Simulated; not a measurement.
Po, configuration [Hg] 6p3 7d1 (not the ground configuration). All-electron calculation, Dirac Kohn-Sham, PBEsol, spin-unpolarised, spherical densities, finite nucleus; open shells fill j = l - 1/2 first; Fermi nuclear charge, rms radius 5.5628 fm. Program: a radial shooting solver on a logarithmic mesh with Libxc functionals.

Normalised radial functions P(r) = r R(r) (large component), r in bohr:

| r | 5d3/2 | 5d5/2 | 7d3/2 |
|---|---|---|---|
| 0.0007114 | 0.0000 | 0.0000 | 0.0000 |
| 0.001226 | 0.0001 | 0.0000 | 0.0000 |
| 0.002095 | 0.0002 | 0.0001 | 0.0000 |
| 0.003609 | 0.0006 | 0.0003 | 0.0000 |
| 0.006169 | 0.0023 | 0.0014 | 0.0002 |
| 0.01063 | 0.0086 | 0.0061 | 0.0006 |
| 0.01817 | 0.0301 | 0.0240 | 0.0021 |
| 0.03105 | 0.0950 | 0.0817 | 0.0065 |
| 0.05349 | 0.2408 | 0.2200 | 0.0164 |
| 0.09143 | 0.3772 | 0.3658 | 0.0256 |
| 0.1575 | 0.1151 | 0.1425 | 0.0075 |
| 0.2692 | -0.4985 | -0.4680 | -0.0339 |
| 0.4638 | -0.1275 | -0.1745 | -0.0062 |
| 0.7928 | 0.9343 | 0.8826 | 0.0616 |
| 1.355 | 0.8404 | 0.8605 | 0.0145 |
| 2.334 | 0.2206 | 0.2465 | -0.1120 |
| 3.99 | 0.0153 | 0.0194 | -0.1645 |
| 6.874 | 0.0001 | 0.0002 | -0.0423 |
| 11.75 | 0.0000 | 0.0000 | 0.2187 |
| 20.24 | 0.0000 | 0.0000 | 0.2383 |
| 34.6 | 0.0000 | 0.0000 | 0.0190 |

5d3/2: eigenvalue -40.780 eV, 2 radial nodes at r = 0.174, 0.493 bohr, <r> = 1.15 bohr, 90 % of the charge inside 1.72 bohr. 5d5/2: eigenvalue -37.331 eV, 2 radial nodes at r = 0.179, 0.506 bohr, <r> = 1.19 bohr, 90 % of the charge inside 1.78 bohr. 7d3/2: eigenvalue -0.625 eV, 4 radial nodes at r = 0.174, 0.484, 1.45, 7.61 bohr, <r> = 16.0 bohr, 90 % of the charge inside 22.3 bohr.

The run behind this needed 0.22 s of wall time on one thread (processor not recorded).
